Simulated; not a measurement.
Nudged elastic band run: ClH₇O₂Si₂

input.yaml

```yaml
crystal:
  periodic: [false, false, false]
  atoms:
    - { symbol: Si, position_ang: [-0.409566, -0.506011, 0.636228] }
    - { symbol: O, position_ang: [0.975383, -1.23974, -0.030004] }
    - { symbol: O, position_ang: [-1.116223, 0.518204, -0.475371] }
    - { symbol: Si, position_ang: [-0.819976, 1.955569, -1.306345] }
    - { symbol: H, position_ang: [0.119645, 0.245507, 1.814682] }
    - { symbol: H, position_ang: [-1.439435, -1.53564, 0.981455] }
    - { symbol: H, position_ang: [1.889275, -2.04792, 1.328787] }
    - { symbol: Cl, position_ang: [2.222525, -2.641268, 2.458171] }
    - { symbol: H, position_ang: [0.804171, -1.884551, -0.740912] }
    - { symbol: H, position_ang: [-0.13086, 2.946596, -0.406769] }
    - { symbol: H, position_ang: [0.046883, 1.68418, -2.505208] }
    - { symbol: H, position_ang: [-2.141822, 2.505173, -1.754615] }
basis:
  gaussian: { orbitals: def2-SVP }
hamiltonian:
  xc: revpbe
  dispersion: d4
neb:
  order_check: false
  images: 5
  f_tol: 0.05
  max_iterations: 60
  initial_path: linear
  final_atoms:
    - { symbol: Si, position_ang: [-0.83731222, -0.87090025, 1.17015675] }
    - { symbol: O, position_ang: [1.83293706, -0.11902492, -0.23466609] }
    - { symbol: O, position_ang: [-1.19775662, 0.24503999, 0.01051938] }
    - { symbol: Si, position_ang: [-0.52790708, 1.29501916, -1.1422781] }
    - { symbol: H, position_ang: [0.15944762, -0.38555606, 2.18020895] }
    - { symbol: H, position_ang: [-2.11486805, -1.28184596, 1.82911067] }
    - { symbol: H, position_ang: [2.23864128, -0.03590744, 0.64781084] }
    - { symbol: Cl, position_ang: [-0.0476141, -2.63773225, 0.32737924] }
    - { symbol: H, position_ang: [1.69616891, -1.08448089, -0.32186178] }
    - { symbol: H, position_ang: [0.41571044, 2.27813689, -0.51526398] }
    - { symbol: H, position_ang: [0.09529551, 0.54089334, -2.27710338] }
    - { symbol: H, position_ang: [-1.71274276, 2.0564574, -1.67391353] }
```

Command:

```bash
$ dft run input.yaml --threads 2 --pin off --max-ram 3072MiB --backend cpu --events-out ev --progress --plain --runs-dir out
```

Output, in part (warnings, iteration lines, the closing report on the highest movable image, with atoms numbered from 0):

```
NEB end point (image 0): max|allowed force component| = 8.339e-3 eV/Å (the criterion of neb.relax_end_points is 1.000e-2)
NEB end point (image 6): max|allowed force component| = 1.382e-2 eV/Å (the criterion of neb.relax_end_points is 1.000e-2)
NEB iter   1: max|band force component| = 5.263e0 eV/Å  barrier→ = 2.9309 eV  barrier← = 3.0685 eV  Δτ_max = 0.2000 Å  (191 SCF iters)
NEB iter   2: max|band force component| = 3.163e0 eV/Å  barrier→ = 1.8239 eV  barrier← = 1.9615 eV  Δτ_max = 0.2000 Å  (159 SCF iters)
NEB iter   3: max|band force component| = 6.687e0 eV/Å  barrier→ = 1.1668 eV  barrier← = 1.3044 eV  Δτ_max = 0.1009 Å  (161 SCF iters)
NEB iter   4: max|band force component| = 1.239e0 eV/Å  barrier→ = 0.9452 eV  barrier← = 1.0828 eV  Δτ_max = 0.1983 Å  (145 SCF iters)
NEB iter   5: max|band force component| = 9.699e-1 eV/Å  barrier→ = 0.8223 eV  barrier← = 0.9598 eV  Δτ_max = 0.2000 Å  (142 SCF iters)
NEB iter   6: max|band force component| = 1.183e0 eV/Å  barrier→ = 0.7185 eV  barrier← = 0.8561 eV  Δτ_max = 0.1020 Å  (152 SCF iters)
NEB iter   7: max|band force component| = 2.531e-1 eV/Å  barrier→ = 0.6909 eV  barrier← = 0.8285 eV  CI = image 3  Δτ_max = 0.2000 Å  (144 SCF iters)
NEB iter   8: max|band force component| = 4.692e-1 eV/Å  barrier→ = 0.7499 eV  barrier← = 0.8875 eV  CI = image 3  Δτ_max = 0.1003 Å  (142 SCF iters)
NEB iter   9: max|band force component| = 4.303e-1 eV/Å  barrier→ = 0.7189 eV  barrier← = 0.8565 eV  CI = image 3  Δτ_max = 0.0880 Å  (144 SCF iters)
NEB iter  10: max|band force component| = 2.414e-1 eV/Å  barrier→ = 0.6997 eV  barrier← = 0.8373 eV  CI = image 3  Δτ_max = 0.0786 Å  (142 SCF iters)
NEB iter  11: max|band force component| = 9.626e-2 eV/Å  barrier→ = 0.6901 eV  barrier← = 0.8277 eV  CI = image 3  Δτ_max = 0.1014 Å  (143 SCF iters)
NEB iter  12: max|band force component| = 1.873e-1 eV/Å  barrier→ = 0.6806 eV  barrier← = 0.8182 eV  CI = image 3  Δτ_max = 0.0505 Å  (144 SCF iters)
NEB iter  13: max|band force component| = 8.486e-2 eV/Å  barrier→ = 0.6772 eV  barrier← = 0.8148 eV  CI = image 3  Δτ_max = 0.0978 Å  (144 SCF iters)
NEB iter  14: max|band force component| = 7.367e-2 eV/Å  barrier→ = 0.6706 eV  barrier← = 0.8082 eV  CI = image 3  Δτ_max = 0.0491 Å  (142 SCF iters)
NEB iter  15: max|band force component| = 6.215e-2 eV/Å  barrier→ = 0.6684 eV  barrier← = 0.8059 eV  CI = image 3  Δτ_max = 0.0491 Å  (145 SCF iters)
NEB iter  16: max|band force component| = 6.799e-2 eV/Å  barrier→ = 0.6668 eV  barrier← = 0.8043 eV  CI = image 3  Δτ_max = 0.0246 Å  (143 SCF iters)
NEB iter  17: max|band force component| = 5.048e-2 eV/Å  barrier→ = 0.6662 eV  barrier← = 0.8038 eV  CI = image 3  Δτ_max = 0.0246 Å  (145 SCF iters)
NEB iter  18: max|band force component| = 5.804e-2 eV/Å  barrier→ = 0.6659 eV  barrier← = 0.8035 eV  CI = image 3  Δτ_max = 0.0123 Å  (146 SCF iters)
NEB iter  19: max|band force component| = 5.247e-2 eV/Å  barrier→ = 0.6658 eV  barrier← = 0.8034 eV  CI = image 3  Δτ_max = 0.0246 Å  (150 SCF iters)
NEB iter  20: max|band force component| = 4.436e-2 eV/Å  barrier→ = 0.6653 eV  barrier← = 0.8029 eV  CI = image 3  Δτ_max = 0.0123 Å  (148 SCF iters)
NEB iter  21: max|band force component| = 4.436e-2 eV/Å  barrier→ = 0.6651 eV  barrier← = 0.8027 eV  CI = image 3  Δτ_max = 0.0245 Å  (31 SCF iters)
NEB iter  22: max|band force component| = 4.709e-2 eV/Å  barrier→ = 0.6640 eV  barrier← = 0.8016 eV  CI = image 3  Δτ_max = 0.0245 Å  (30 SCF iters)
NEB iter  23: max|band force component| = 6.695e-2 eV/Å  barrier→ = 0.6632 eV  barrier← = 0.8008 eV  CI = image 3  Δτ_max = 0.0491 Å  (30 SCF iters)
NEB iter  24: max|band force component| = 1.641e-1 eV/Å  barrier→ = 0.6621 eV  barrier← = 0.7997 eV  CI = image 3  Δτ_max = 0.0248 Å  (145 SCF iters)
NEB iter  25: max|band force component| = 8.083e-2 eV/Å  barrier→ = 0.6617 eV  barrier← = 0.7993 eV  CI = image 3  Δτ_max = 0.0497 Å  (146 SCF iters)
NEB iter  26: max|band force component| = 1.449e-1 eV/Å  barrier→ = 0.6614 eV  barrier← = 0.7989 eV  CI = image 3  Δτ_max = 0.0247 Å  (142 SCF iters)
NEB iter  27: max|band force component| = 5.773e-2 eV/Å  barrier→ = 0.6613 eV  barrier← = 0.7989 eV  CI = image 3  Δτ_max = 0.0491 Å  (149 SCF iters)
NEB iter  28: max|band force component| = 5.607e-2 eV/Å  barrier→ = 0.6616 eV  barrier← = 0.7992 eV  CI = image 3  Δτ_max = 0.0491 Å  (148 SCF iters)
NEB iter  29: max|band force component| = 1.457e-1 eV/Å  barrier→ = 0.6615 eV  barrier← = 0.7991 eV  CI = image 3  Δτ_max = 0.0247 Å  (140 SCF iters)
NEB iter  30: max|band force component| = 5.170e-2 eV/Å  barrier→ = 0.6614 eV  barrier← = 0.7990 eV  CI = image 3  Δτ_max = 0.0496 Å  (152 SCF iters)
NEB iter  31: max|band force component| = 9.871e-2 eV/Å  barrier→ = 0.6614 eV  barrier← = 0.7989 eV  CI = image 3  Δτ_max = 0.0244 Å  (136 SCF iters)
NEB iter  32: max|band force component| = 2.889e-2 eV/Å  barrier→ = 0.6613 eV  barrier← = 0.7989 eV  CI = image 3  Δτ_max = 0.0000 Å  (262 SCF iters)
Total energy: -32469.97394602 eV, -1193.2495335773 hartree
Atom 0 at    -0.196067    -0.667129     0.900996 Å, force    -0.002201    -0.001538    -0.006188 eV/Å
Atom 1 at     1.374034    -0.971505    -0.117143 Å, force    -0.000709     0.014176    -0.000619 eV/Å
Atom 2 at    -0.934634     0.105970    -0.431676 Å, force     0.006268     0.001529     0.006191 eV/Å
Atom 3 at    -0.891068     1.632243    -1.129001 Å, force    -0.001894     0.000342    -0.003827 eV/Å
Atom 4 at    -0.025163     0.434779     1.888490 Å, force     0.000647    -0.000428    -0.000276 eV/Å
Atom 5 at    -1.107566    -1.832856     1.041312 Å, force    -0.000035     0.000513    -0.000257 eV/Å
Atom 6 at     1.809123    -1.631981     0.595385 Å, force     0.001540    -0.006426     0.001399 eV/Å
Atom 7 at     1.386697    -1.996711     2.310400 Å, force    -0.000671    -0.001619     0.000450 eV/Å
Atom 8 at     1.219006    -1.355665    -1.005589 Å, force    -0.001132    -0.005706     0.002192 eV/Å
Atom 9 at    -0.544282     2.681628    -0.103457 Å, force     0.000118    -0.000609    -0.000764 eV/Å
Atom 10 at     0.145909     1.668844    -2.223836 Å, force    -0.001608    -0.000029     0.001101 eV/Å
Atom 11 at    -2.235989     1.932482    -1.725781 Å, force    -0.000323    -0.000204     0.000599 eV/Å
Dipole moment:     0.029363     0.075693    -0.701185 e Å
```

The forces met the threshold. The band force fell under the threshold earlier too, but the program's further tests of the path sent the band on. Another band between the same ends (5 images) ends at a top of the same energy, where a vibrational analysis finds 1 clearly imaginary mode. The orbitals stay closed-shell, which can raise the energy where a bond breaks towards radicals; this wasn't checked here.

Final band (atoms are numbered from 1 in the order of the input):

```
image  path coordinate (Å)  energy (eV)  Si1–O2 (Å)  H7–Cl8 (Å)  Si1–Cl8 (Å)
    0                 0.00         0.00        1.70        1.32         3.85
    1                 0.68         0.02        1.71        1.32         3.49
    2                 1.35         0.27        1.75        1.38         2.95
    3                 2.03         0.66        1.90        1.80         2.50
    4                 3.76         0.32        3.14        2.20         2.13
    5                 5.49        -0.07        3.27        2.68         2.10
    6                 7.22        -0.14        3.11        3.48         2.11
```

Time of the run: 2 min on 2 threads of AMD EPYC 9R45 96-Core Processor (Zen 5) (shared host), peak memory 0.18 GiB.
